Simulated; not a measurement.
Q: Coulomb parameter of the 5f shell of neutral einsteinium in the model configuration [Rn] 5f9 7s2 7p2, as a second difference U = [E(n + 0.25) + E(n - 0.25) - 2 E(n)] / (0.25)^2 with all orbitals relaxed. "Bare": the charge of the atom changes with n. "Screened": the 7p shell takes up the change at fixed total charge, which measures U(5f,5f) + U(7p,7p) - 2 U(5f,7p). Calculated with a radial shooting solver on a logarithmic mesh with Libxc functionals: scalar-relativistic Kohn-Sham, PBE, spin-unpolarised, spherical densities, point nucleus. Estimate both.

A: U(bare) = 12.713 eV, U(screened by 7p) = 6.815 eV, against the Slater integral F0(5f,5f) = 23.311 eV with frozen orbitals. The step up makes a negative ion, whose loosely bound charge lowers the bare value.

Run times: 5 timed runs behind this took 0.23 to 0.29 s of wall time each (median 0.25 s), on one thread (processor not recorded).
